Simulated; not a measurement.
Results of a calculation; reference values are marked as such.
U I, 92 electrons, occupied as [Rn] 5f2 6d2 7s2 (not the ground configuration). Level of theory: Dirac Kohn-Sham, PBE, spin-unpolarised, spherical densities, point nucleus; open shells fill j = l - 1/2 first (a radial shooting solver on a logarithmic mesh with Libxc functionals).

Unscreened Slater integrals over Kohn-Sham orbitals (hartree). Large and small components are both included. Empty in this configuration: 5f7/2.

\begin{tabular}{lr}
integral & value \\ \hline
F0(6d3/2,6d3/2) & 0.30870 \\
F2(6d3/2,6d3/2) & 0.15839 \\
F0(6d3/2,7s1/2) & 0.25576 \\
G2(6d3/2,7s1/2) & 0.094312 \\
F0(6d3/2,5f5/2) & 0.38577 \\
F2(6d3/2,5f5/2) & 0.12966 \\
G1(6d3/2,5f5/2) & 0.083923 \\
G3(6d3/2,5f5/2) & 0.060404 \\
F0(6d3/2,6p3/2) & 0.36728 \\
F2(6d3/2,6p3/2) & 0.17117 \\
G1(6d3/2,6p3/2) & 0.19077 \\
G3(6d3/2,6p3/2) & 0.11840 \\
F0(6d3/2,5f7/2) & 0.38398 \\
F2(6d3/2,5f7/2) & 0.13202 \\
G3(6d3/2,5f7/2) & 0.063604 \\
G5(6d3/2,5f7/2) & 0.047010 \\
F0(7s1/2,7s1/2) & 0.22894 \\
F0(7s1/2,5f5/2) & 0.28928 \\
G3(7s1/2,5f5/2) & 0.018583 \\
F0(7s1/2,6p3/2) & 0.28106 \\
G1(7s1/2,6p3/2) & 0.030815 \\
F0(7s1/2,5f7/2) & 0.28850 \\
G3(7s1/2,5f7/2) & 0.019828 \\
F0(5f5/2,5f5/2) & 0.65696 \\
F2(5f5/2,5f5/2) & 0.32286 \\
F4(5f5/2,5f5/2) & 0.20909 \\
F0(5f5/2,6p3/2) & 0.53916 \\
F2(5f5/2,6p3/2) & 0.24284 \\
G2(5f5/2,6p3/2) & 0.16650 \\
G4(5f5/2,6p3/2) & 0.12191 \\
F0(5f5/2,5f7/2) & 0.64808 \\
F2(5f5/2,5f7/2) & 0.31791 \\
F4(5f5/2,5f7/2) & 0.20570 \\
G2(5f5/2,5f7/2) & 0.31758 \\
G4(5f5/2,5f7/2) & 0.20552 \\
G6(5f5/2,5f7/2) & 0.15016 \\
F0(6p3/2,6p3/2) & 0.48429 \\
F2(6p3/2,6p3/2) & 0.26436 \\
F0(6p3/2,5f7/2) & 0.53457 \\
F2(6p3/2,5f7/2) & 0.24360 \\
G2(6p3/2,5f7/2) & 0.17115 \\
G4(6p3/2,5f7/2) & 0.12463 \\
F0(5f7/2,5f7/2) & 0.63952 \\
F2(5f7/2,5f7/2) & 0.31333 \\
F4(5f7/2,5f7/2) & 0.20260 \\
F6(5f7/2,5f7/2) & 0.14796 \\
\end{tabular}

Time and hardware: the run behind this took 0.22 s (wall time) on one thread of Intel Xeon Platinum 8375C. The host was shared, so the time is rough.
